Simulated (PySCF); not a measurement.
Isomers of C7H14GeO. Theory: TDDFT B3LYP/def2-SVPD, vertical, gas phase, core orbitals frozen in the response in PySCF. Geometries: PBE0-D3(BJ)/def2-SVP; one conformer of each isolated species. Triplets are in the Tamm–Dancoff approximation. Relativistic effects are left out although some hold elements past zinc.

**Question.** Rank by computed lowest singlet excitation energy, lowest first.
A. `C(C=C)/C(C)=C(/C)[O][GeH3]`
B. `CC[C@@H]1C=C[C@@H](OC)[GeH2]1`
C. `C(C#C)C(C)(C[O][GeH3])C`
D. `C[C@]1(C[C@H]2C[C@@H]1C2)[O][GeH3]`

**Answer.** A (4.74 eV), B (5.62 eV), C (6.15 eV), D (6.30 eV).

```tsv
SMILES	S1 (eV)	gap (eV)	T1 (eV)	LUMO (eV)	first f ≥ 0.01 (nm)	α (au)	S1 mainly
C=CC/C(C)=C(/C)[O][GeH3]	4.74	5.55	3.97	-0.29	262	126.9	H→L (83%)
CC[C@@H]1C=C[C@@H](OC)[GeH2]1	5.62	6.60	4.26	-0.30	220	119.8	H→L (78%)
C#CCC(C)(C)C[O][GeH3]	6.15	7.18	5.34	-0.11	183	116.6	H→L (90%)
C[C@@]1([O][GeH3])C[C@H]2C[C@@H]1C2	6.30	7.32	5.97	-0.03	197	111.2	H→L (73%)
```

H and L stand for HOMO and LUMO.

- `C=CC/C(C)=C(/C)[O][GeH3]`: Löwdin shares by element: HOMO carbon 61% or more, oxygen 17% (atoms not listed hold the other 22%); LUMO germanium 40%, hydrogen 24% or more, oxygen 12% (atoms not listed hold the other 23%).
- `CC[C@@H]1C=C[C@@H](OC)[GeH2]1`: Löwdin shares by element: HOMO carbon 40% or more, oxygen 26% (atoms not listed hold the other 34%); LUMO carbon 67% or more (atoms not listed hold the other 33%).
- `C#CCC(C)(C)C[O][GeH3]`: Löwdin shares by element: HOMO oxygen 38%, carbon 28% or more (atoms not listed hold the other 35%); LUMO germanium 38%, hydrogen 23% or more, oxygen 13% (atoms not listed hold the other 27%).
- `C[C@@]1([O][GeH3])C[C@H]2C[C@@H]1C2`: Löwdin shares by element: HOMO oxygen 53%, carbon 17% or more, germanium 8% (atoms not listed hold the other 22%); LUMO germanium 42%, hydrogen 40% or more (atoms not listed hold the other 18%).

Timing: 4 timed runs behind this (TDDFT B3LYP/def2-SVPD; inputs of 23 atoms) took 6.5 to 19 min of wall time each, on one thread of various Arm Neoverse processors. The hosts were shared with other jobs.
